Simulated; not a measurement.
Values are calculated unless marked as measured or tabulated.
All-electron atom: Re4+ in [Kr] 4d10 4f14 5s1 5p6 5d4 (not the ground configuration). Code: a radial shooting solver on a logarithmic mesh with Libxc functionals. Model: scalar-relativistic Kohn-Sham, PBE, spin-polarised, spherical densities, finite nucleus; open shells are filled with parallel spins first (spin-orbit coupling, left out, can overturn this in heavy ions); Fermi nuclear charge, rms radius 5.3698 fm.

Unscreened Slater integrals over Kohn-Sham orbitals (eV). They are taken over the spin-up orbitals.

integral,value
"F0(5d,5d)",15.779
"F2(5d,5d)",8.3820
"F4(5d,5d)",5.6111
"F0(5d,4f)",20.075
"F2(5d,4f)",4.9780
"F4(5d,4f)",2.3855
"G1(5d,4f)",1.8527
"G3(5d,4f)",1.6734
"G5(5d,4f)",1.3201
"F0(5d,5p)",17.708
"F2(5d,5p)",8.9376
"G1(5d,5p)",10.754
"G3(5d,5p)",6.7010
"F0(5d,5s)",18.420
"G2(5d,5s)",7.0768
"F0(4f,4f)",43.305
"F2(4f,4f)",21.079
"F4(4f,4f)",13.328
"F6(4f,4f)",9.6186
"F0(4f,5p)",25.411
"F2(4f,5p)",8.1624
"G2(4f,5p)",3.4767
"G4(4f,5p)",2.8470
"F0(4f,5s)",28.379
"G3(4f,5s)",4.3469
"F0(5p,5p)",20.821
"F2(5p,5p)",11.290
"F0(5p,5s)",22.144
"G1(5p,5s)",14.848
"F0(5s,5s)",23.851

Derived for the open shells (J is the average intra-shell exchange parameter used in DFT+U). 5d: Racah B = F2/49 - 5 F4/441 = 0.1074 eV, C = 35 F4/441 = 0.4453 eV, C/B = 4.14, F4/F2 = 0.669, J = (F2 + F4)/14 = 0.9995 eV.

Run time: the run behind this needed 0.27 s of wall time on one thread (processor not recorded).
